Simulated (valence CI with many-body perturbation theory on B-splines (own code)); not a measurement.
Energy levels of Fm LXXXVI

Method: relativistic CI+MBPT: five valence electrons over a frozen Dirac-Fock core [Ne], radial functions for each j: 11 s, 11 p, 10 d, 8 f, 5 g, 2 h, with the one-electron correlation potential Σ1, the two-electron term Σ2, the three-electron term Σ3, Breit, model QED; selected CI, second order for the rest, scaled by the run's own slope (own B-spline code, finite nucleus).

No measured spectrum was set against this ion. As an estimate, large intervals hold to a few tenths of a per cent, small ones and those within an open d or f shell to about a per cent. Among the levels kept, up to 3500 cm⁻¹ of a level comes from second order outside the variational space, and about a tenth of that is noise between levels of different J, which matters for small intervals.

Levels 136 to 175 of 175, with energies above the lowest level, (3s^2 3p1/2^2 3p3/2) J=3/2. "Leading %" is the weight of the configuration and term that name the level; weights of strongly mixed levels are sums over their largest components and can fall short, so below about 35 % the name and the second component can differ from the true leading terms, or belong to a minority configuration. In the jj column 3d3/2^4 stands for four electrons in 3d with j = 3/2. Lifetimes count E1, E2, E3, M1 and M2 decay at the calculated energies, and are blank where another channel may lead or the interval is too uncertain; long ones can be off by a factor of two.

```csv
No.,Configuration,Term,J,E (Ry),Leading %,Lifetime,Second component,Leading jj
136,3s3p³3d,⁴D°,5/2,306.08,25,43.4 fs,19 % 3s3p³3d ²D°,3s 3p1/2 3p3/2^2 3d5/2 (74 %)
137,3s3p²3d²,⁴P,3/2,307.04,14,20.5 fs,11 % 3s3p²3d² ⁶D,3s 3p1/2 3p3/2 3d3/2^2 (83 %)
138,3s3p²3d²,⁴G,5/2,307.12,27,15.9 fs,20 % 3s3p²3d² ²F,3s 3p1/2 3p3/2 3d3/2^2 (95 %)
139,3s3p³3d,²D°,5/2,307.13,38,83.3 fs,22 % 3s3p³3d ⁴P°,3s 3p1/2 3p3/2^2 3d5/2 (92 %)
140,3s3p³3d,⁴D°,7/2,307.44,38,18.9 fs,19 % 3s3p³3d ²F°,3s 3p1/2 3p3/2^2 3d5/2 (93 %)
141,3s3p³3d,²P°,3/2,307.64,22,74.0 fs,14 % 3s3p³3d ²D°,3s 3p1/2 3p3/2^2 3d5/2 (76 %)
142,3s3p³3d,²F°,7/2,307.64,41,44.2 fs,17 % 3s3p³3d ⁴F°,3s 3p1/2 3p3/2^2 3d5/2 (85 %)
143,3s3p²3d²,²G,7/2,307.67,27,17.0 fs,24 % 3s3p²3d² ⁴H,3s 3p1/2 3p3/2 3d3/2^2 (96 %)
144,3s3p³3d,²D°,5/2,307.97,30,45.7 fs,23 % 3s3p³3d ²F°,3s 3p1/2 3p3/2^2 3d5/2 (83 %)
145,3p⁴3d,²D,3/2,308.02,22,17.1 fs,10 % 3s3p²3d² ⁴P,3s 3p1/2 3p3/2 3d3/2^2 (54 %)
146,3s3p²3d²,⁴D,5/2,308.02,17,16.9 fs,12 % 3s3p²3d² ⁶D,3s 3p1/2 3p3/2 3d3/2^2 (98 %)
147,3s3p²3d²,⁴D,3/2,308.24,24,13.6 fs,15 % 3s3p²3d² ⁶D,3s 3p1/2 3p3/2 3d3/2^2 (91 %)
148,3s3p³3d,²S°,1/2,308.31,20,54.0 fs,19 % 3s3p³3d ⁴D°,3s 3p1/2 3p3/2^2 3d5/2 (66 %)
149,3s3p²3d²,²D,5/2,308.96,25,23.3 fs,17 % 3s3p²3d² ⁴P,3s 3p1/2 3p3/2 3d3/2^2 (96 %)
150,3s3p²3d²,⁴P,1/2,309.02,22,10.3 fs,20 % 3s3p²3d² ⁶D,3s 3p1/2 3p3/2 3d3/2^2 (81 %)
151,3s3p³3d,²D°,3/2,309.13,21,28.6 fs,20 % 3s3p³3d ²P°,3s 3p1/2 3p3/2^2 3d5/2 (84 %)
152,3s3p²3d²,⁴D,7/2,309.22,10,10.4 fs,9 % 3p⁴3d ²F,3s 3p1/2 3p3/2 3d3/2^2 (72 %)
153,3s3p³3d,²D°,3/2,309.63,21,26.7 fs,12 % 3s3p³3d ²P°,3s 3p1/2 3p3/2^2 3d5/2 (75 %)
154,3s3p³3d,⁴D°,5/2,309.67,13,21.5 fs,13 % 3s3p³3d ²D°,3s 3p1/2 3p3/2^2 3d5/2 (73 %)
155,3s²3p3d²,⁴G°,9/2,309.91,44,14.4 fs,22 % 3s3p³3d ²G°,3s^2 3p3/2 3d3/2 3d5/2 (67 %)
156,3s²3p3d²,²H°,11/2,310.06,72,30.0 fs,25 % 3s²3p3d² ⁴G°,3s^2 3p3/2 3d3/2 3d5/2 (96 %)
157,3s²3d³,²D,3/2,310.68,12,11.9 fs,10 % 3s²3d³ ⁴F,3s 3p1/2 3p3/2 3d3/2^2 (57 %)
158,3s²3p3d²,⁴F°,7/2,310.81,26,11.5 fs,18 % 3s3p³3d ²F°,3s^2 3p3/2 3d3/2 3d5/2 (62 %)
159,3s²3p3d²,²G°,7/2,311.12,40,23.3 fs,19 % 3s²3p3d² ⁴D°,3s^2 3p3/2 3d3/2 3d5/2 (92 %)
160,3s²3p3d²,⁴D°,5/2,311.36,41,16.2 fs,16 % 3s²3p3d² ⁴P°,3s^2 3p3/2 3d3/2 3d5/2 (75 %)
161,3s3p²3d²,²P,1/2,311.39,37,10.4 fs,21 % 3s3p²3d² ⁴D,3s 3p1/2 3p3/2 3d3/2^2 (98 %)
162,3s²3p3d²,⁴P°,5/2,311.42,26,15.9 fs,18 % 3s²3p3d² ²D°,3s^2 3p3/2 3d3/2 3d5/2 (75 %)
163,3s²3p3d²,⁴D°,3/2,311.78,23,13.5 fs,18 % 3s²3p3d² ²D°,3s^2 3p3/2 3d3/2 3d5/2 (68 %)
164,3s²3p3d²,²S°,1/2,312.44,21,11.2 fs,20 % 3s3p³3d ²S°,3s^2 3p3/2 3d3/2 3d5/2 (59 %)
165,3s3p²3d²,²F,5/2,312.85,29,7.63 fs,18 % 3s3p²3d² ⁴G,3s 3p1/2 3p3/2 3d3/2^2 (89 %)
166,3s3p²3d²,²D,3/2,313.18,15,9.09 fs,12 % 3s3p²3d² ⁴F,3s 3p1/2 3p3/2 3d3/2^2 (83 %)
167,3s²3p3d²,²G°,7/2,313.19,32,14.2 fs,15 % 3s²3p3d² ²F°,3s^2 3p3/2 3d3/2 3d5/2 (78 %)
168,3s²3p3d²,²G°,9/2,313.45,60,17.1 fs,16 % 3s²3p3d² ²H°,3s^2 3p3/2 3d3/2 3d5/2 (85 %)
169,3s3p²3d²,²P,1/2,313.51,31,8.31 fs,22 % 3s3p²3d² ⁴D,3s 3p1/2 3p3/2 3d3/2^2 (91 %)
170,3s²3p3d²,⁴D°,5/2,313.86,30,12.9 fs,19 % 3s²3p3d² ²D°,3s^2 3p3/2 3d3/2 3d5/2 (70 %)
171,3s²3p3d²,²D°,3/2,314.11,48,18.4 fs,10 % 3s²3p3d² ⁴P°,3s^2 3p3/2 3d3/2 3d5/2 (87 %)
172,3s²3p3d²,⁴S°,3/2,314.69,23,10.7 fs,13 % 3s3p³3d ²P°,3s^2 3p3/2 3d3/2 3d5/2 (62 %)
173,3s²3p3d²,²P°,1/2,314.87,69,21.9 fs,19 % 3s²3p3d² ⁴D°,3s^2 3p3/2 3d3/2 3d5/2 (93 %)
174,3s²3p3d²,²F°,5/2,315.07,64,15.3 fs,12 % 3s²3p3d² ²D°,3s^2 3p3/2 3d3/2 3d5/2 (80 %)
175,3s²3d³,²D,3/2,318.02,27,5.84 fs,22 % 3s²3d³ ⁴F,3s^2 3d3/2^3 (60 %)
```

Where two levels of one J and parity lie close, their mixing, g and order are uncertain.

The run behind this took 2.1 min (wall time) on one thread of Intel Xeon Platinum 8488C (Sapphire Rapids). The host was shared with other jobs.
